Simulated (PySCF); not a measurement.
Species: C₃H₅NS₂Si.
Numbering: `[SiH3:1][S:2][c:3]1[cH:4][n:5][s:6][cH:7]1` (hydrogens: H8, H9, H10 on Si1; H11 on C4; H12 on C7)

Theory: core-valence-separated Tamm–Dancoff BHandHLYP/aug-pcX-1 (pcseg-1 on H, def2-SVPD on Si, def2-SVPD on S) in PySCF, non-relativistic, gas phase, PBE0-D3(BJ)/def2-SVP geometry. BHandHLYP without relativity tends to put these K edges a few eV too low, so spacings mean more than positions.

**Question.** What does the N 1s absorption edge look like?

**Answer.** 
```json
{"E (eV)": "396.96", "f": "0.0558", "core hole on": "N5", "main final orbital": "LUMO (72 %)"}
{"E (eV)": "399.28", "f": "0.0441", "core hole on": "N5", "main final orbital": "spread"}
{"E (eV)": "401.55", "f": "0.0010", "core hole on": "N5", "main final orbital": "LUMO+5 (51 %)"}
{"E (eV)": "401.94", "f": "0.0022", "core hole on": "N5", "main final orbital": "LUMO+3 (41 %)"}
{"E (eV)": "402.21", "f": "0.0047", "core hole on": "N5", "main final orbital": "LUMO+1 (42 %)"}
{"E (eV)": "402.67", "f": "0.0008", "core hole on": "N5", "main final orbital": "LUMO+2 (33 %)"}
{"E (eV)": "402.80", "f": "0.0001", "core hole on": "N5", "main final orbital": "LUMO+2 (35 %)"}
```

The first line with a tenth or more of the strongest one's intensity is at 396.96 eV (f = 0.056), with the hole on N5 (pyridine-type nitrogen). It is also the strongest listed.

**Question.** What does the C 1s absorption edge look like?

**Answer.** 
| E (eV) | f | core hole on | main final orbital | polarisation |
| --- | --- | --- | --- | --- |
| 283.11 | 0.0611 | C7 | LUMO (83 %) | normal to the local trigonal plane |
| 283.52 | 0.0605 | C4 | LUMO (46 %) | normal to the local trigonal plane |
| 284.02 | 0.0535 | C3 | LUMO (61 %) | normal to the local trigonal plane |
| 285.87 | 0.0407 | C3 | LUMO+3 (33 %) | in the local trigonal plane |
| 286.27 | 0.0113 | C3 | LUMO+5 (40 %) | normal to the local trigonal plane |
| 286.51 | 0.0282 | C7 | spread | in the local trigonal plane |
| 286.54 | 0.0083 | C4 | LUMO (52 %) | normal to the local trigonal plane |
| 287.02 | 0.0198 | C7 | LUMO+1 (40 %) | in the local trigonal plane |
| 287.28 | 0.0189 | C4 | LUMO+6 (41 %) | in the local trigonal plane |
| 287.44 | 0.0005 | C3 | LUMO+1 (56 %) | – |
| 287.51 | 0.0062 | C4 | LUMO+4 (36 %) | in the local trigonal plane |
| 287.72 | 0.0107 | C3 | LUMO+4 (31 %) | in the local trigonal plane |
| 287.73 | 0.0007 | C7 | LUMO+5 (57 %) | – |
| 287.83 | 0.0078 | C7 | spread | in the local trigonal plane |
| 288.09 | 0.0034 | C4 | LUMO+1 (44 %) | in the local trigonal plane |

The first line with a tenth or more of the strongest one's intensity is at 283.11 eV (f = 0.061), with the hole on C7 (aromatic CH next to a ring sulfur), polarised normal to the local trigonal plane: a 1s→π* resonance. It is also the strongest listed.

Roots within 0.03 eV whose holes lie on the same, on equivalent or on shared atoms are summed into one line, and the highest roots are left out, as the search may have cut off their partners. Final orbitals are the ground state's empty Kohn–Sham orbitals. A dash: too weak, shared between unlike atoms, or no plane or axis to refer to.

**Question.** What is the summed oscillator strength of the listed N K lines, and their intensity-weighted mean energy?

**Answer.** Σf = 0.109 over 7 lines from 396.96 to 402.80 eV; the weighted mean is 398.32 eV. The strongest line holds 51 % of the sum.

The list ends where the root search ended, not at a threshold.

Conformer computed: `[SiH3:1][S:2][c:3]1[cH:4][n:5][s:6][cH:7]1`: Si1–S2–C3–C4 -90°.

One conformer stands for the species.

The PySCF run behind this (12 atoms in its input) took 48 s (wall time) on one thread (processor not recorded).
